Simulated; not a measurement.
Reactions of `CCB(O)S`.

Isolated molecules relaxed with PBE0-D4/def2-TZVP; ΔE leaves out vibrations. CCSD(T)/CBS is the MP2 limit (def2-TZVPP, def2-QZVPP) plus CCSD(T) − MP2 in def2-TZVPP, frozen cores. This one scheme is used for every species. DFT in def2-TZVPP. For Se outer-core shells are correlated without core-valence functions, which leaves a few kJ/mol of doubt a bond. Scalar relativity is left out up to krypton. Each species was taken in one conformer, which may not be the lowest.

| reaction | B2PLYP (kJ/mol) | MP2/CBS(def2) (kJ/mol) | HF/CBS(def2) (kJ/mol) |
| --- | --- | --- | --- |
| `CCB(O)S` + H₂S → `CCS` + `OBS` | 46 | 48 | 44 |
| `CCB(O)S` + `N=CCCl` → `C/N=C\CCl` + `CB(O)S` | 21 | 26 | 22 |
| `CCB(O)S` + `OB(Cl)Cl` → `CCOB(Cl)Cl` + `OBS` | 71 | 80 | 65 |
| `CCB(O)S` + `[SiH3]Cl` → `OB(S)[SiH2]Cl` + `CC` | 19 | 23 | 32 |
| `CCB(O)S` + `[SiH3][SiH2][SeH]` → `C[SiH2][SiH2][SeH]` + `CB(O)S` | -50 | -53 | -44 |

(1) Give the CCSD(T)/CBS values in the same order. (An estimate is asked.)

Largest T1 diagnostic: 0.013, for `OBS`.

Answers

(1) The program gave: 49, 26, 75, 20, -50 kJ/mol.

Wall times of runs on species here (3 to 12 atoms): PBE0-D4/def2-TZVPP single point (14 runs), 0.25 to 39 s each; PBE0-D4/def2-TZVP vibrational analysis (10 runs), 2.9 s to 3 min each. They ran on 2 to 4 threads of various AMD EPYC, Arm Neoverse and Intel Xeon processors (where recorded). Some hosts were shared with other jobs. The program was a development build.
